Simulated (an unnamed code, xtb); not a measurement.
PBE against B3LYP (VWN5) for C2H8GaN (SMILES C[NH][GaH][CH3]), multiplicity 1. Each level is taken at its own relaxed geometries (xtb for GFN2-xTB; the unnamed code for the rest; where no basis is named, def2-TZVP; DFT functionals carry a dispersion term only where D3 is named).

The structure compared is the lowest at B3LYP (VWN5) among those that both levels reach and that pass the checks made (modes over 15 cm⁻¹, clear bonding, no singlet with degenerate open orbitals and, where defined, T1 under 0.022 for singlets or 0.03 for open shells and <S²> within 0.1 of the pure value). Its geometry at PBE:

```xyz
12

C     -2.2211     0.1818    -0.2351
N     -0.7851     0.3228    -0.4077
Ga     0.5547    -0.4586     0.5777
C      2.4223    -0.0550     0.0765
H     -2.7140    -0.2493    -1.1256
H     -2.4270    -0.4918     0.6096
H     -2.7174     1.1446    -0.0148
H     -0.5368     0.9378    -1.1791
H      0.0410    -1.3872     1.7417
H      2.9548     0.4046     0.9215
H      2.9571    -0.9796    -0.1841
H      2.4717     0.6297    -0.7806
```
Charge 0, spin multiplicity 1.

```json
[
 {"quantity": "lost C–H; formed N–H (bonds: 1 C–Ga, 5 C–H, 1 C–N, 1 Ga–H, 1 Ga–N, 2 H–N) (C1) above C[NH][GaH][CH3] (Cs) (kcal/mol)", "GFN2-xTB": "-", "PBE": "41.2", "B3LYP (VWN5)": "(withheld)"},
 {"quantity": "mean C–Ga bond (Å)", "GFN2-xTB": "2.019", "PBE": "1.975", "B3LYP (VWN5)": "(withheld)"},
 {"quantity": "mean C–H bond (Å)", "GFN2-xTB": "1.094", "PBE": "1.101", "B3LYP (VWN5)": "(withheld)"},
 {"quantity": "mean Ga–H bond (Å)", "GFN2-xTB": "1.566", "PBE": "1.575", "B3LYP (VWN5)": "(withheld)"},
 {"quantity": "mean N–C bond (Å)", "GFN2-xTB": "1.460", "PBE": "1.453", "B3LYP (VWN5)": "(withheld)"},
 {"quantity": "mean N–Ga bond (Å)", "GFN2-xTB": "1.826", "PBE": "1.838", "B3LYP (VWN5)": "(withheld)"},
 {"quantity": "mean N–H bond (Å)", "GFN2-xTB": "1.015", "PBE": "1.017", "B3LYP (VWN5)": "(withheld)"},
 {"quantity": "highest mode (cm⁻¹)", "GFN2-xTB": "3344", "PBE": "3490", "B3LYP (VWN5)": "(withheld)"},
 {"quantity": "harmonic zero-point energy (kcal/mol)", "GFN2-xTB": "57.08", "PBE": "58.77", "B3LYP (VWN5)": "60.25"}
]
```

Problem. Estimate the withheld B3LYP (VWN5) values from the levels shown.

Solution. 
- lost C–H; formed N–H (bonds: 1 C–Ga, 5 C–H, 1 C–N, 1 Ga–H, 1 Ga–N, 2 H–N) (C1) above C[NH][GaH][CH3] (Cs) (kcal/mol), B3LYP (VWN5): 43.2
- mean C–Ga bond (Å), B3LYP (VWN5): 1.978
- mean C–H bond (Å), B3LYP (VWN5): 1.093
- mean Ga–H bond (Å), B3LYP (VWN5): 1.569
- mean N–C bond (Å), B3LYP (VWN5): 1.453
- mean N–Ga bond (Å), B3LYP (VWN5): 1.833
- mean N–H bond (Å), B3LYP (VWN5): 1.010
- highest mode (cm⁻¹), B3LYP (VWN5): 3563

PBE − B3LYP (VWN5): lost C–H; formed N–H (bonds: 1 C–Ga, 5 C–H, 1 C–N, 1 Ga–H, 1 Ga–N, 2 H–N) (C1) above C[NH][GaH][CH3] (Cs) (kcal/mol) -2.0; mean C–Ga bond (Å) -0.002; mean C–H bond (Å) +0.008; mean Ga–H bond (Å) +0.006; mean N–C bond (Å) 0.000; mean N–Ga bond (Å) +0.004; mean N–H bond (Å) +0.008; highest mode (cm⁻¹) -73; harmonic zero-point energy (kcal/mol) -1.48.

A dash: that level gave no like point that passes the checks.

Energy differences are electronic, without zero-point terms. The ab initio and DFT runs are restricted. Only some starts were tried; other isomers or loose complexes may lie lower. Modes are matched by rank, not by symmetry. 

B3LYP (VWN5) is itself an approximate functional, so these are differences between two approximations. Differences are taken before rounding.
Bonds are judged by distance (1.2 times the sum of covalent radii, 1.32 for bridging hydrogen, 1.5 where pieces are held stiffly; atoms across a flat four-ring of two O, N, S or halogen bridges, and doubly bridged s-block atoms, are not joined).
